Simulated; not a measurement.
The numbers below are computed, except where a source is named.
Kinetic energies: the exact non-interacting value of the Kohn-Sham orbitals and orbital-free approximations, in hartree. Species: Cd [Kr] 4d10 5s2; Pt37+ [Kr] 4d5; Hs2+ [Rn] 5f14 6d5 7s1. Code: a radial shooting solver on a logarithmic mesh with Libxc functionals. Model: non-relativistic Kohn-Sham, PBE, spin-polarised, spherical densities, point nucleus. Every spin shell is full or empty, so the densities are truly spherical. Functionals are evaluated on that one density, not self-consistently.

| functional | Cd | Pt37+ | Hs2+ |
|---|---|---|---|
| exact | 5464.79 | 16526.3 | 37552.0 |
| Thomas-Fermi | 5172.5 | 15704 | 35984 |
| von Weizsacker | 2301.4 | 6260.5 | 12012 |
| TF + vW | 7473.9 | 21964 | 47996 |
| LC94 | 5469.1 | 16517 | 37569 |
| APBEK | 5472.1 | 16523 | 37573 |
| revAPBEK | 5482.1 | 16548 | 37617 |
| Perdew 92 | 5428.7 | 16401 | 37321 |
| Thakkar | 5434.9 | 16395 | 37233 |
| LKT | 6530.1 | 19364 | 42895 |
| DePristo-Kress | 5460.5 | 16486 | 37479 |
| Ernzerhof | 5443.7 | 16442 | 37385 |

Time and hardware: 3 timed runs behind this took 0.26 to 0.55 s of wall time each, on one thread of Arm Neoverse N1. The hosts were shared, so the times are rough.
